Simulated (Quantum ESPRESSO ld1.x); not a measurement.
The numbers below are computed, except where a source is named.
These are the eigenvalues of the occupied orbitals of an atom or ion with whole-number occupations (eV). Code: ld1.x of Quantum ESPRESSO 7.5. Model: Dirac Kohn-Sham, relativistic LDA (MacDonald-Vosko exchange, VWN5 correlation), spin-unpolarised, spherical densities, point nucleus.

| orbital | eigenvalue |
|---|---|
| 1s1/2 | -157355.217 |
| 2s1/2 | -39254.386 |
| 2p1/2 | -38648.746 |
| 2p3/2 | -32212.686 |

Which element is it, and in what charge state? The configuration may be excited. Open shells, if any, fill j = l - 1/2 first.

Answer. Z = 101, mendelevium, charge +94: Md94+ in [He] 2s2 2p3. The list shows which subshells hold electrons but not how many an open one holds; the 1s level, -5782.7 hartree, gives Z - s = 107.5 by -(Z - s)^2/2, which with screening and relativity narrows Z to a few neighbours, and the depths of the outer levels then fix element, charge and occupations together.

Timing: the run behind this took 0.57 s of wall time on one thread of Intel Xeon at 2.6 GHz. The host was shared with other jobs, which can slow a run.
